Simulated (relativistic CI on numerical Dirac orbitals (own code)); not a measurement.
## Po60+: computed level list

These numbers are calculated, not measured: Dirac-Coulomb-Breit CI, KLI orbitals optimised for each configuration, a model potential for QED, unscaled Slater integrals (own radial code, finite nucleus).

CI space (outside the closed core [Ne]): 3s2.3p6.3d6, 3s2.3p5.3d7, 3s2.3p4.3d8, 3s.3p6.3d7, 3p6.3d8, 3s.3p5.3d8, 3s2.3p6.3d5.4s, 3s2.3p6.3d5.4p, 3s2.3p4.3d7.4s, 3s2.3p6.3d5.4d, 3s2.3p4.3d7.4p, 3s2.3p5.3d6.4s, 3s2.3p6.3d5.4f, 3s2.3p4.3d7.4d, 3s.3p5.3d7.4s, 3s2.3p5.3d6.4p, 3s2.3p5.3d6.4d, 3s2.3p6.3d4.4s2, 3s.3p6.3d6.4s, 3p6.3d7.4s, 3s2.3p6.3d5.5s, 3p6.3d7.4p, 3p6.3d7.4d, 3s.3p6.3d5.4s2. Levels of other configurations are missing.

The lowest level is 3s2.3p6.3d6 3F_4, with 42 % of that term; Hund's rules for 3s2.3p6.3d6 give 5D with J = 4, of which the calculation keeps J, while another term leads.

```
No.  Configuration  Term  J   E (eV)    %           jj configuration (%)
  1    3s2.3p6.3d6    3F  4    0.000   42                   3d5/2^2 (99)
  2    3s2.3p6.3d6    3P  2    9.705   37                   3d5/2^2 (99)
  3    3s2.3p6.3d6    3P  0   32.746   57                   3d5/2^2 (97)
  4    3s2.3p6.3d6    5D  3  120.352   57           3d3/2^3 3d5/2^3 (99)
  5    3s2.3p6.3d6    5D  4  121.079   46           3d3/2^3 3d5/2^3 (99)
  6    3s2.3p6.3d6    5D  1  126.314   43           3d3/2^3 3d5/2^3 (99)
  7    3s2.3p6.3d6    3H  6  130.134   64          3d3/2^3 3d5/2^3 (100)
  8    3s2.3p6.3d6    3G  5  130.388   62          3d3/2^3 3d5/2^3 (100)
  9    3s2.3p6.3d6    3F  2  139.106   46           3d3/2^3 3d5/2^3 (99)
 10    3s2.3p6.3d6    3D  3  140.978   34           3d3/2^3 3d5/2^3 (99)
 11    3s2.3p6.3d6    3P  0  151.361   59           3d3/2^3 3d5/2^3 (96)
 12    3s2.3p6.3d6    1G  4  157.863   47           3d3/2^3 3d5/2^3 (98)
 13    3s2.3p6.3d6    3P  1  159.318   71           3d3/2^3 3d5/2^3 (99)
 14    3s2.3p6.3d6    3D  2  159.702   27           3d3/2^3 3d5/2^3 (97)
 15    3s2.3p6.3d6    3F  3  160.497   58          3d3/2^3 3d5/2^3 (100)
 16    3s2.3p6.3d6    5D  2  246.581   66           3d3/2^2 3d5/2^4 (99)
 17    3s2.3p6.3d6    5D  0  249.760   66           3d3/2^2 3d5/2^4 (99)
 18    3s2.3p6.3d6    3H  4  253.127   42           3d3/2^2 3d5/2^4 (99)
 19    3s2.3p6.3d6    5D  3  256.970   35           3d3/2^2 3d5/2^4 (98)
 20    3s2.3p6.3d6    3H  5  258.205   62          3d3/2^2 3d5/2^4 (100)
 21    3s2.3p6.3d6    1I  6  261.700   64          3d3/2^2 3d5/2^4 (100)
 22    3s2.3p6.3d6    3F  3  266.930   42           3d3/2^2 3d5/2^4 (99)
 23    3s2.3p6.3d6    3D  1  268.933   51           3d3/2^2 3d5/2^4 (98)
 24    3s2.3p6.3d6    1G  4  270.997   49           3d3/2^2 3d5/2^4 (99)
 25    3s2.3p6.3d6    3F  2  273.058   35           3d3/2^2 3d5/2^4 (98)
 26    3s2.3p6.3d6    3F  2  287.221   65           3d3/2^2 3d5/2^4 (99)
 27    3s2.3p6.3d6    3F  4  293.247   62           3d3/2^2 3d5/2^4 (99)
 28    3s2.3p6.3d6    1D  2  313.706   74           3d3/2^2 3d5/2^4 (98)
 29    3s2.3p6.3d6    1S  0  335.632   78           3d3/2^2 3d5/2^4 (97)
 30    3s2.3p6.3d6    3P  1  380.503   58             3d3/2 3d5/2^5 (99)
 31    3s2.3p6.3d6    1G  4  394.630   34             3d3/2 3d5/2^5 (99)
 32    3s2.3p6.3d6    3P  2  402.094   28             3d3/2 3d5/2^5 (98)
 33    3s2.3p6.3d6    3F  3  404.975   36             3d3/2 3d5/2^5 (99)
 34    3p5.3d7(4F)   5G°  6  503.884   60           3p3/2^3 3d5/2^3 (98)
 35    3p5.3d7(2G)   3G°  5  516.630   46           3p3/2^3 3d5/2^3 (99)
 36    3p5.3d7(2D)   3P°  0  517.137   59           3p3/2^3 3d5/2^3 (99)
 37    3p5.3d7(2P)   3D°  3  518.545   53           3p3/2^3 3d5/2^3 (98)
 38    3s2.3p6.3d6    3P  0  521.975   62                   3d5/2^6 (99)
 39    3p5.3d7(2P)   3P°  2  534.944   34           3p3/2^3 3d5/2^3 (98)
 40    3p5.3d7(2D)   3F°  4  535.341   55           3p3/2^3 3d5/2^3 (97)
 41    3p5.3d7(2D)   3P°  2  550.481   35           3p3/2^3 3d5/2^3 (98)
 42    3p5.3d7(4F)   3F°  4  557.924   41           3p3/2^3 3d5/2^3 (98)
 43    3p5.3d7(2D)   3D°  3  558.620   49           3p3/2^3 3d5/2^3 (98)
 44    3p5.3d7(4F)   3D°  3  572.677   39           3p3/2^3 3d5/2^3 (97)
 45    3p5.3d7(2P)   1P°  1  573.909   29           3p3/2^3 3d5/2^3 (98)
 46    3p5.3d7(2D)   3P°  1  587.973   34           3p3/2^3 3d5/2^3 (94)
 47    3p5.3d7(4F)   5G°  5  632.393   62   3p3/2^3 3d3/2^3 3d5/2^4 (99)
 48    3p5.3d7(2G)   3H°  6  638.473   41   3p3/2^3 3d3/2^3 3d5/2^4 (98)
 49    3p5.3d7(4F)   5F°  4  643.845   30   3p3/2^3 3d3/2^3 3d5/2^4 (99)
 50    3p5.3d7(4P)   5D°  3  649.008   20   3p3/2^3 3d3/2^3 3d5/2^4 (99)
 51    3p5.3d7(4F)   3D°  2  649.048   40   3p3/2^3 3d3/2^3 3d5/2^4 (99)
 52    3p5.3d7(4P)   5D°  4  652.650   41   3p3/2^3 3d3/2^3 3d5/2^4 (99)
 53    3p5.3d7(4P)   3P°  1  653.446   57   3p3/2^3 3d3/2^3 3d5/2^4 (99)
 54    3p5.3d7(2H)   3I°  7  655.567  100  3p3/2^3 3d3/2^3 3d5/2^4 (100)
 55    3p5.3d7(4P)   5S°  2  659.222   25   3p3/2^3 3d3/2^3 3d5/2^4 (99)
 56    3p5.3d7(2F)   3F°  4  663.217   31   3p3/2^3 3d3/2^3 3d5/2^4 (98)
 57    3p5.3d7(2H)   3H°  5  663.972   44   3p3/2^3 3d3/2^3 3d5/2^4 (99)
 58    3p5.3d7(4F)   5D°  3  666.832   24   3p3/2^3 3d3/2^3 3d5/2^4 (98)
 59    3p5.3d7(2D)   3D°  3  667.878   36   3p3/2^3 3d3/2^3 3d5/2^4 (98)
 60    3p5.3d7(2F)   3G°  5  669.652   47   3p3/2^3 3d3/2^3 3d5/2^4 (99)
 61    3p5.3d7(2F)   1G°  4  670.959   45   3p3/2^3 3d3/2^3 3d5/2^4 (98)
 62    3p5.3d7(2H)   3H°  6  673.864   63   3p3/2^3 3d3/2^3 3d5/2^4 (99)
 63    3p5.3d7(2G)   3F°  2  678.167   38   3p3/2^3 3d3/2^3 3d5/2^4 (98)
 64    3p5.3d7(4P)   3D°  1  679.766   52   3p3/2^3 3d3/2^3 3d5/2^4 (96)
 65    3p5.3d7(2D)   3D°  2  689.310   45   3p3/2^3 3d3/2^3 3d5/2^4 (98)
 66    3p5.3d7(2D)   3P°  0  690.613   52   3p3/2^3 3d3/2^3 3d5/2^4 (96)
 67    3p5.3d7(2H)   3G°  3  693.600   28   3p3/2^3 3d3/2^3 3d5/2^4 (97)
 68    3p5.3d7(4F)   5D°  2  694.148   26   3p3/2^3 3d3/2^3 3d5/2^4 (96)
 69    3p5.3d7(4F)   3F°  3  697.800   35   3p3/2^3 3d3/2^3 3d5/2^4 (96)
 70    3p5.3d7(2H)   3G°  5  700.548   44   3p3/2^3 3d3/2^3 3d5/2^4 (97)
```

Energies count from the lowest computed level; ° marks odd parity. Percentages are summed over parent terms; the parents shown are those of the largest component, closed shells are left out there. Filled j subshells are mostly left out of the jj labels.

The mean weight of the leading LS term, summed over parents, in these 70 levels is 47 %, and that of the leading jj configuration (from the same eigenvectors) 98 %, so the LS labels are nominal.

At this charge energies of transitions that change n are usually good to better than 1 %, and those within a shell (Δn = 0) to a few per cent.

LS names give the leading component of a level, which can be under half, so a name can repeat, a term be missing and a line seem to break the LS rules.

Timing: the calculation behind this took 17 s on one thread (processor not recorded).
